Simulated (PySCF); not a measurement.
# Input and output

[Yb(NCS)2]− (doublet). PySCF 2.14.0, UKS PBE0, Yb def2-SVP with ECP28, N def2-SVP, C def2-SVP, S def2-SVP; non-relativistic Hamiltonian with scalar-relativistic core potentials where named; density fitting; no spin-orbit coupling. Purpose: one electron added, vertical, doublet.

```python
mol = gto.M(atom='''
Yb    -0.00000     0.00000    -0.59331
N      2.01667    -0.00000     0.30018
C      3.11326    -0.00000     0.78226
S      4.57435    -0.00000     1.41129
N     -2.01667     0.00000     0.30018
C     -3.11326     0.00000     0.78226
S     -4.57435     0.00000     1.41129''',
    basis={'Yb': 'def2-SVP', 'N': 'def2-SVP', 'C': 'def2-SVP', 'S': 'def2-SVP'},
    ecp={'Yb': 'def2-SVP'},
    charge=-1, spin=1)
mf = dft.UKS(mol, xc='PBE0')
mf.grids.atom_grid = (50, 194)  # f atoms: unpruned, at least (60, 302)
mf = mf.density_fit()  # fitting sets: Yb def2-universal-JKFIT, N def2-universal-JKFIT, C def2-universal-JKFIT, S def2-universal-JKFIT
mf.conv_tol = 1e-08; mf.max_cycle = 55
mf.kernel(dm0)  # dm0: converged density of the relaxed state
```

Run from Python with OMP_NUM_THREADS=4; the lines above give its settings. Where DIIS fails, smearing, a level shift and second-order steps follow.
It took 23 s on 4 threads of Intel(R) Xeon(R) Processor @ 2.50GHz (Skylake/Cascade Lake), with other jobs on the host, from an already converged density.

Problem. Where do the frontier levels lie, over both spins?

Solution. HOMO -0.19 eV, LUMO 1.81 eV. 

Problem. What does the SCF print?

Solution. 
```
init E= -2140.51001682439
cycle= 1 E= -2140.53711923901  delta_E= -0.0271  |g|= 0.142  |ddm|= 0.951
cycle= 2 E= -2140.49986486518  delta_E= 0.0373  |g|= 0.426  |ddm|= 0.979
cycle= 3 E= -2140.55457458049  delta_E= -0.0547  |g|= 0.0947  |ddm|= 0.32
cycle= 4 E= -2140.55826128596  delta_E= -0.00369  |g|= 0.0413  |ddm|= 0.142
...
cycle= 11 E= -2140.55881089706  delta_E= -2.76e-08  |g|= 5.96e-05  |ddm|= 0.000452
cycle= 12 E= -2140.5588109029  delta_E= -5.85e-09  |g|= 2.36e-05  |ddm|= 0.000226
Extra cycle  E= -2140.55881090319  delta_E= -2.91e-10  |g|= 5.33e-05  |ddm|= 7.98e-05
converged SCF energy = -2140.55881090319  <S^2> = 0.75085017  2S+1 = 2.00085
```

Problem. What are the Mulliken charges and spins?

Solution. 
| atom | charge (e) | spin (e) |
| --- | --- | --- |
| Yb1 | 0.356 | 1.002 |
| N2 | -0.318 | 0.011 |
| C3 | -0.013 | -0.008 |
| S4 | -0.348 | -0.003 |
| N5 | -0.318 | 0.011 |
| C6 | -0.013 | -0.008 |
| S7 | -0.348 | -0.003 |

Problem. How does its energy compare with the relaxed singlet of charge +0 in vacuum?

Solution. It lies 1.466 eV lower.

Open shells may have lower solutions than the one found.
